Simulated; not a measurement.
Polarisabilities and homonuclear dispersion coefficients (atomic units). Level of theory: scalar-relativistic Kohn-Sham, LB94 model potential, spin-polarised, spherical densities, finite nucleus; open shells are filled with parallel spins first (spin-orbit coupling, left out, can overturn this in heavy ions); Fermi nuclear charge, rms radius of each element as measured or else 0.836 A^(1/3) + 0.57 fm (a radial shooting solver on a logarithmic mesh with Libxc functionals). Response by self-consistent Sternheimer equations with the Hartree and adiabatic LDA kernel, the relativistic mass of each level held fixed and spin-orbit coupling left out. For heavy and open-shell atoms this level of theory can miss by tens of per cent. "Uncoupled" leaves out the induced potential. Quadrupole and octupole values are given only where no p, d or f shell is open.

| species | configuration | alpha1 (bohr^3) | alpha1, uncoupled | alpha2 (bohr^5) | alpha3 (bohr^7) | C6 | C8 | recommended alpha1 |
|---|---|---|---|---|---|---|---|---|
| Os2+ | [Xe] 4f14 5d6 | 10.64 | 16.49 | - | - | 67.99 | - | - |
| Si2+ | [Ne] 3s2 | 10.65 | 18.10 | 32.45 | 158.6 | 34.66 | 666.5 | - |
| Ra+ | [Rn] 7s1 | 78.32 | 107.5 | 2588 | 21390 | 833.4 | 75600 | - |
| He+ | 1s1 | 0.3057 | 0.3037 | 0.2750 | 0.6219 | 0.1143 | 0.5874 | - |
| Mg+ | [Ne] 3s1 | 27.13 | 31.49 | 137.9 | 1351 | 104.9 | 3427 | - |
| At | [Hg] 6p5 | 37.01 | 60.91 | - | - | 444.7 | - | 42 +/- 4 |
| Cr | [Ar] 3d5 4s1 | 50.72 | 75.24 | - | - | 366.6 | - | 83 +/- 12 |

Recommended values: Schwerdtfeger and Nagle, table of static dipole polarisabilities (2023 update), measured or computed.

Cost: 7 timed runs behind this needed 0.07 to 2.4 s of wall time each (median 0.71 s), on one thread (processor not recorded).
